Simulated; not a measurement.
The numbers below are computed, except where a source is named.
W4+, 70 electrons, occupied as [Xe] 4f14 5d2.

Level of theory: scalar-relativistic Kohn-Sham, r2SCAN, spin-unpolarised, spherical densities, finite nucleus; meta-GGA in the generalised Kohn-Sham scheme; Fermi nuclear charge, rms radius 5.3658 fm (a radial shooting solver on a logarithmic mesh with Libxc functionals).

Energy parts (Ry):
part                       energy
total                 -32277.0767
kinetic                35555.1338
electron-nucleus      -79574.3730
Hartree                12386.0831
exchange-correlation    -643.9206

Orbitals (lengths in bohr, moments of r in powers of bohr):
orbital	occ.	eigenvalue (Ry)	<r^4>
1s	2	-5115.994	5.826e-07
2s	2	-887.5962	0.00008758
2p	6	-776.5122	0.00006884
3s	2	-207.6181	0.003208
3p	6	-174.5643	0.003458
3d	10	-136.4681	0.002682
4s	2	-45.79420	0.07546
4p	6	-34.90484	0.1004
4d	10	-21.02702	0.1482
5s	2	-9.11479	2.325
5p	6	-6.38458	4.214
4f	14	-5.67152	0.4801
5d	2	-3.17784	15.60
6s	0	-2.72428	64.69
6p	0	-2.08460	128.9

The highest occupied level is 5d at -43.237 eV. For comparison, the ionisation energy in NIST's Atomic Spectra Database is 51.6 eV (semi-empirical). In exact Kohn-Sham theory the highest level is minus the ionisation energy, but local and semilocal functionals leave it too shallow, through self-interaction and a potential that decays too fast; potentials with the right tail come closer. The density falls to 0.001 e/bohr^3 at r = 3.13 bohr. Summed over all electrons, <r^2> = 31.07 bohr^2, which gives a Langevin (diamagnetic) susceptibility term of -24.6 x 10^-6 cm^3/mol. The electron density at the nucleus is 1.515e+06 e/bohr^3 (large components only).

Beside tabulated values, note that spin-unpolarised runs miss the spin-polarisation part of the exchange energy of open shells.

The calculation behind this took 0.1 s on one thread (processor not recorded).
